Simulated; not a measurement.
Reactions of `B[TeH]`.

Isolated molecules relaxed with PBE0-D4/def2-TZVP; ΔE leaves out vibrations. CCSD(T)/CBS adds triple-zeta CCSD(T) − MP2 to the extrapolated MP2 energy (def2 sets, frozen cores). This one scheme is used for every species. DFT in def2-TZVPP. B3LYP here is the variant with VWN-RPA as its local correlation; programs differ in this. def2 core potentials past Kr. For As, Se, Te outer-core shells are correlated without core-valence functions, which leaves a few kJ/mol of doubt a bond. Scalar relativity is left out up to krypton. One conformer a species, not always the lowest.

```tsv
reaction	HF/CBS(def2) (kcal/mol)	B2PLYP (kcal/mol)	B3LYP-D4 (kcal/mol)	PBE-D4 (kcal/mol)
`B[TeH]` + `N[SiH2]CF` → `N[SiH2]C(F)[TeH]` + BH₃	27.0	26.8	25.0	26.8
`B[TeH]` + `N#COC(F)[SiH3]` → `FC([SiH3])[TeH]` + `BOC#N`	-17.5	-17.6	-18.4	-16.1
`B[TeH]` + `C[SiH](F)Cl` → `B[Si](C)(F)Cl` + H₂Te	23.0	25.5	23.7	24.5
`B[TeH]` + `C[SiH](C)CO` → `B[SiH](C)C` + `OC[TeH]`	27.4	29.0	28.0	28.0
`B[TeH]` + arsine → `B[AsH2]` + H₂Te	11.5	13.6	13.5	14.2
`B[TeH]` + `OBNCS` → `OB[TeH]` + `BNCS`	-2.6	-2.1	-1.7	-1.5
`B[TeH]` + `N[SiH2]O[SiH3]` → `B[Te][SiH2]N` + silanol	23.3	17.4	16.7	11.7
`B[TeH]` + `C=[Se]` → `[Se]=C[TeH]` + BH₃	22.0	20.5	19.2	20.3
`B[TeH]` + `NB(O)Cl` → `BOB(N)Cl` + H₂Te	-15.1	-10.6	-11.5	-7.5
`B[TeH]` + `CBN` → `CB(N)[TeH]` + BH₃	6.9	9.8	9.0	11.2
```

Q: Give the CCSD(T)/CBS values in the same order. (An estimate is asked.)

A: Computed: 25.1, -18.6, 25.7, 29.0, 13.7, -1.4, 15.8, 21.7, -9.1, 8.3 kcal/mol.

Largest T1 diagnostic: 0.016, for `BOC#N`.

Wall-clock times of runs on species here (3 to 15 atoms): PBE-D4/def2-TZVPP single point (27 runs), 0.3 to 12 s each; PBE0-D4/def2-TZVP vibrational analysis (20 runs), 1.5 s to 2.9 min each. They ran on 2 to 4 threads of various AMD EPYC, Arm Neoverse and Intel Xeon processors (where recorded). Some hosts were shared, and the program was a development build.
